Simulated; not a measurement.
All-electron atom: the rutherfordium ion Rf3+ in [Hg] 5f14 6p4 7s1 6f2 (not the ground configuration). All-electron calculation, scalar-relativistic Kohn-Sham, PBEsol, spin-polarised, spherical densities, finite nucleus; open shells are filled with parallel spins first (spin-orbit coupling, left out, can overturn this in heavy ions); Fermi nuclear charge, rms radius 5.95 fm (estimated from 0.836 A^(1/3) + 0.57 fm). Program: a radial shooting solver on a logarithmic mesh with Libxc functionals.

Local quantities along the radius. ELF = 1/(1 + alpha^2) is the electron localisation function; alpha = (tau - tau_W)/tau_unif compares the Pauli kinetic energy density with that of the uniform gas (summed over spins); s = |grad rho|/(2 (3 pi^2)^(1/3) rho^(4/3)) is the reduced gradient. tau is taken from the large components.

r (bohr)	ELF	alpha	s
0.000567	1.000	0.01378	1.257
0.0007808	1.000	0.01633	1.069
0.001075	1.000	0.02005	0.9254
0.001481	0.999	0.02578	0.8204
0.002039	0.999	0.03515	0.7499
0.002808	0.997	0.05175	0.7111
0.003867	0.993	0.08416	0.7024
0.005326	0.977	0.1548	0.7221
0.007334	0.904	0.3251	0.7598
0.0101	0.652	0.7304	0.7651
0.01391	0.364	1.321	0.6153
0.01915	0.398	1.230	0.3536
0.02638	0.662	0.7146	0.2903
0.03633	0.743	0.5888	0.3984
0.05003	0.496	1.008	0.4737
0.06889	0.375	1.290	0.2573
0.09412	0.661	0.7156	0.2357
0.1296	0.574	0.8609	0.4202
0.1785	0.347	1.371	0.2310
0.2458	0.690	0.6705	0.2423
0.3385	0.516	0.9675	0.5219
0.4662	0.356	1.345	0.2667
0.642	0.644	0.7431	0.3170
0.8841	0.506	0.9877	0.4915
1.218	0.447	1.111	0.6612
1.677	0.278	1.613	1.055
2.309	0.139	2.484	1.025
3.18	0.126	2.639	0.9384
4.379	0.051	4.308	1.642
6.03	0.009	10.50	3.972
8.304	0.000	56.35	14.19

On this mesh the ELF has minima near r = 0.016, 0.059, 0.18, 0.40 bohr, which separate the shells, and maxima near 0.036 (0.74), 0.11 (0.69), 0.25 (0.69), 0.64 (0.64), 2.7 (0.15).

Self-consistent cycle (total energy in hartree, residual of the potential): 1: -38413.51356, 3e+01; 2: -38443.78554, 1e+01; 3: -38447.47804, 2e+00; 4: -38446.39076, 9e-01; 5: -38446.51748, 2e-01; 6: -38446.53411, 4e-02; 7: -38446.53572, 3e-03; 8: -38446.53573, 3e-03; 9: -38446.53574, 3e-04; 10: -38446.53574, 1e-04; 11: -38446.53574, 8e-06; 12: -38446.53574, 1e-06; 13: -38446.53574, 1e-07; 14: -38446.53574, 3e-08; 15: -38446.53574, 6e-09.

The run behind this took 0.49 s on one thread of Arm Neoverse N1. The host was shared with other jobs.
